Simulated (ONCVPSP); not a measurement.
## Pseudopotential generation for Bi: ONCV, PBE, non-relativistic.

The input file (ONCVPSP 4.0.1):

```
# ATOM AND REFERENCE CONFIGURATION
# atsym  z   nc   nv     iexc    psfile
  Bi 83.00   12    3        4      upf
#
#   n    l    f
    1    0    2.00
    2    0    2.00
    2    1    6.00
    3    0    2.00
    3    1    6.00
    3    2   10.00
    4    0    2.00
    4    1    6.00
    4    2   10.00
    4    3   14.00
    5    0    2.00
    5    1    6.00
    5    2   10.00
    6    0    2.00
    6    1    2.00
#
# PSEUDOPOTENTIAL AND OPTIMIZATION
# lmax
    2
#
#   l,   rc,      ep,       ncon, nbas, qcut
    0    2.25    0.00    4    8    3.50
    1    2.20    0.00    4    6    4.20
    2    1.75    0.00    3    8    7.90
#
# LOCAL POTENTIAL
# lloc, lpopt,  rc(5),   dvloc0
    4    1    1.70    0.00
#
# VANDERBILT-KLEINMAN-BYLANDER PROJECTORs
# l, nproj, debl
    0    2    1.80
    1    2    0.40
    2    1    2.40
#
# MODEL CORE CHARGE
# icmod, fcfact, rcfact
    0    0.00    0.00
#
# LOG DERIVATIVE ANALYSIS
# epsh1, epsh2, depsh
   -3.00    5.00    0.02
#
# OUTPUT GRID
# rlmax, drl
    6.00    0.01
#
# TEST CONFIGURATIONS
# ncnf
    4
# nvcnf
#   n    l    f
    3
    5    2   10.00
    6    0    2.00
    6    1    3.00
#
    3
    5    2   10.00
    6    0    2.00
    6    1    1.00
#
    3
    5    2   10.00
    6    0    2.00
    6    1    0.00
#
    3
    5    2   10.00
    6    0    1.00
    6    1    3.00
#
```

Command:

```bash
oncvpspnr.x < Bi.dat > Bi.out
```

The program printed (shortened: citation, most of the input echo, consistency checks and plot data are left out):

```
ONCVPSP  (Optimized Norm-Conservinng Vanderbilt PSeudopotential)
scalar-relativistic version 4.0.1

test_data: must have ncon+3 <= nbas <= ncon+5, l=   1
 for nproj=2
ERROR: test_data found   1 ERROR; stopping
```

oncvpspnr.x prints “scalar-relativistic version” in its banner although the run is non-relativistic.

The run stopped because the input breaks a rule of the program on the basis size: nbas must lie between ncon + 3 and ncon + 5.

The run took about 0.01 s on one core of a shared server CPU.
